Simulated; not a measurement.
Spin states of CoCl2 ([Cl][Co][Cl]). Each multiplicity (2, 4, 6) was relaxed separately from this start (or a copy with other small noise):

```xyz
3

Co    -0.0074    -0.0184     0.0155
Cl     1.3868     0.3500    -1.3025
Cl    -1.3795    -0.3316     1.2869
```

Charge 0. Energies are electronic, without zero-point terms. Only these multiplicities were tried. The multiplicity alone is fixed; the spatial state is the one that the search reached.

Results with PBE0/def2-TZVP (unrestricted):

```tsv
state	ΔE (kcal/mol)	<S²>	point group	bonding	Hessian
doublet	24.8	1.76	D∞h	same bonds, linear	minimum
quartet	0.0	3.76	D∞h	same bonds, linear	minimum
sextet	89.9	8.76	C2v	same bonds, bent, 102°	minimum
```

- doublet: distances Co1–Cl2 2.080 Å, Co1–Cl3 2.081 Å; angles at Co1 180°.
- quartet: distances Co1–Cl2 2.090 Å, Co1–Cl3 2.090 Å; angles at Co1 180°.
- sextet: distances Co1–Cl2 2.133 Å, Co1–Cl3 2.133 Å; angles at Co1 102°.

doublet: This linear structure has bending modes that are not degenerate, as happens for one component of a Π or Δ state; one real determinant describes such a state only in part.
doublet: <S²> is 1.76 against 0.75 for a pure state, so the energy is that of a mixture of spin states.
